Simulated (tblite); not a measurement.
C7H12BFSi.
SMILES with atom numbers: `[CH3:1][C:2]1=[CH:3][C@@H:4]1[Si@H:5]([BH:6][F:7])[CH:8]1[CH2:9][CH2:10]1` (hydrogens: H11, H12, H13 on C1; H14 on C3; H15 on C4; H16 on Si5; H17 on B6; H18 on C8; H19, H20 on C9; H21, H22 on C10)

Computed with GFN2-xTB (tblite), gas phase: L-BFGS steps from a force-field or distance-geometry start until the largest atomic force falls under 0.01 eV/Å.

The end geometry, which sets the zero of energy:
```
atom  x, y, z in Å
C1      3.6806   -0.1847   -0.3694
C2      2.3832   -0.7569   -0.0095
C3      1.4830   -1.6871   -0.0175
C4      1.1129   -0.4294    0.7469
Si5    -0.1560    0.8003    0.0354
B6     -0.8765    1.9830    1.4428
F7     -0.3692    3.1875    1.6133
C8     -1.5071   -0.2331   -0.8065
C9     -2.9214    0.2700   -0.8892
C10    -2.5931   -0.8689    0.0167
H11     4.2569    0.0302    0.5312
H12     3.5288    0.7548   -0.9012
H13     4.2462   -0.8688   -0.9997
H14     1.1304   -2.6474   -0.2977
H15     1.1754   -0.4947    1.8360
H16     0.5164    1.5070   -1.0823
H17    -1.7410    1.7300    2.2061
H18    -1.1815   -0.8191   -1.6581
H19    -3.1497    1.2265   -0.4409
H20    -3.4928    0.0676   -1.7833
H21    -2.9358   -1.8565   -0.2558
H22    -2.6002   -0.6910    1.0818
```

Question: These geometries come from the run, each turned onto the end geometry. Order them by energy, lowest first.
A.
```
atom  x, y, z in Å
C1      3.6777   -0.2631   -0.2119
C2      2.3233   -0.7657    0.0214
C3      1.3823   -1.6514   -0.0529
C4      1.0139   -0.3679    0.6675
Si5    -0.1708    0.9020   -0.1144
B6     -0.7996    2.1218    1.3071
F7     -0.2860    3.3310    1.4164
C8     -1.5702   -0.0883   -0.9369
C9     -3.0112    0.2042   -0.6205
C10    -2.3786   -1.0432   -0.1032
H11     4.0878    0.1498    0.7105
H12     3.6443    0.5390   -0.9496
H13     4.3312   -1.0546   -0.5756
H14     1.0053   -2.5957   -0.3543
H15     0.9886   -0.4263    1.7588
H16     0.5329    1.5505   -1.2453
H17    -1.5884    1.8724    2.1500
H18    -1.3865   -0.4179   -1.9532
H19    -3.2295    0.9953    0.0826
H20    -3.7418    0.1193   -1.4120
H21    -2.6738   -1.9869   -0.5381
H22    -2.1614   -1.1050    0.9526
```
B.
```
atom  x, y, z in Å
C1      3.6761   -0.2267   -0.2902
C2      2.3491   -0.7591    0.0179
C3      1.4253   -1.6646   -0.0273
C4      1.0584   -0.3988    0.7242
Si5    -0.1591    0.8535   -0.0378
B6     -0.8559    2.0913    1.3327
F7     -0.2632    3.2523    1.5307
C8     -1.5299   -0.1587   -0.8763
C9     -2.9761    0.2275   -0.7353
C10    -2.4607   -0.9832   -0.0314
H11     4.2454   -0.0902    0.6303
H12     3.5787    0.7481   -0.7679
H13     4.2214   -0.9020   -0.9478
H14     1.0575   -2.6137   -0.3237
H15     1.0775   -0.4658    1.8150
H16     0.5541    1.5100   -1.1593
H17    -1.7765    1.9120    2.0499
H18    -1.2708   -0.6053   -1.8293
H19    -3.2150    1.0996   -0.1435
H20    -3.6374    0.0911   -1.5792
H21    -2.7598   -1.9557   -0.3951
H22    -2.3495   -0.9423    1.0424
```
C.
```
atom  x, y, z in Å
C1      3.5525   -0.3376   -0.0368
C2      2.1659   -0.8009    0.0315
C3      1.1854   -1.5771   -0.3023
C4      0.8328   -0.4397    0.6442
Si5    -0.1828    1.0062   -0.0618
B6     -0.5958    2.3836    1.3056
F7     -1.2505    3.4761    0.9639
C8     -1.5932    0.0693   -0.9516
C9     -3.0036    0.0258   -0.4263
C10    -2.1245   -1.1630   -0.2657
H11     3.6848    0.5727    0.5414
H12     3.8157   -0.1408   -1.0736
H13     4.2260   -1.0987    0.3500
H14     0.7766   -2.3836   -0.8569
H15     0.6803   -0.7111    1.6955
H16     0.6677    1.5929   -1.1406
H17    -0.2104    2.4043    2.4240
H18    -1.5083   -0.0042   -2.0315
H19    -3.2454    0.6117    0.4488
H20    -3.8126   -0.0384   -1.1388
H21    -2.3216   -2.0536   -0.8413
H22    -1.7494   -1.3748    0.7212
```
D.
```
atom  x, y, z in Å
C1      3.6856   -0.2012   -0.3438
C2      2.3725   -0.7474    0.0000
C3      1.4647   -1.6698   -0.0069
C4      1.0965   -0.4011    0.7390
Si5    -0.1632    0.8225   -0.0003
B6     -0.8749    2.0221    1.3972
F7     -0.2834    3.1751    1.6361
C8     -1.5165   -0.2147   -0.8347
C9     -2.9481    0.2448   -0.8483
C10    -2.5488   -0.9081    0.0101
H11     4.3084   -0.1411    0.5490
H12     3.5727    0.8061   -0.7412
H13     4.1837   -0.8250   -1.0826
H14     1.1038   -2.6268   -0.2865
H15     1.1454   -0.4523    1.8298
H16     0.5255    1.5113   -1.1182
H17    -1.8024    1.8193    2.0990
H18    -1.2069   -0.7636   -1.7163
H19    -3.1894    1.1798   -0.3631
H20    -3.5462    0.0478   -1.7264
H21    -2.8704   -1.8999   -0.2717
H22    -2.5190   -0.7583    1.0788
```
E.
```
atom  x, y, z in Å
C1      3.6920   -0.3290   -0.0829
C2      2.3053   -0.7879    0.0522
C3      1.3603   -1.6472   -0.1551
C4      0.9556   -0.4133    0.6309
Si5    -0.1454    0.9288   -0.1345
B6     -0.7433    2.2358    1.2333
F7     -1.4506    3.2842    0.8670
C8     -1.6349    0.0676   -0.9525
C9     -3.0081    0.1837   -0.3501
C10    -2.2801   -1.1165   -0.2861
H11     3.8540    0.5913    0.4744
H12     3.9210   -0.1497   -1.1336
H13     4.3773   -1.0944    0.2827
H14     0.9933   -2.5543   -0.5632
H15     0.8495   -0.5507    1.7110
H16     0.5991    1.5127   -1.2735
H17    -0.5448    2.1874    2.3968
H18    -1.6148    0.0214   -2.0348
H19    -3.1174    0.7515    0.5635
H20    -3.8591    0.2702   -1.0099
H21    -2.6264   -1.9317   -0.9053
H22    -1.8931   -1.4406    0.6686
```

Answer: D (0.003 eV), B (0.007 eV), A (0.019 eV), E (0.075 eV), C (0.157 eV).

In the order of the answer:

```
step  E above end (eV)  largest force (eV/Å)  rms force component (eV/Å)  rms distance from end (Å)  rms bond change (Å)  bond most changed (Å)
 201             0.003                  0.04                       0.011                      0.088                0.000          C1–H12 -0.001
 169             0.007                  0.03                       0.010                      0.181                0.001         Si5–H16 -0.001
 140             0.019                  0.03                       0.010                      0.323                0.001          Si5–C8 +0.003
  60             0.075                  0.03                       0.010                      0.761                0.003          Si5–B6 +0.010
  13             0.157                  0.17                       0.055                      0.816                0.005          Si5–C8 +0.015
```

The cost below is that of the whole relaxation. Hardware: Intel Xeon at 2.50 GHz, one thread, shared host. Cost: 11 s wall, 6.7 s CPU.
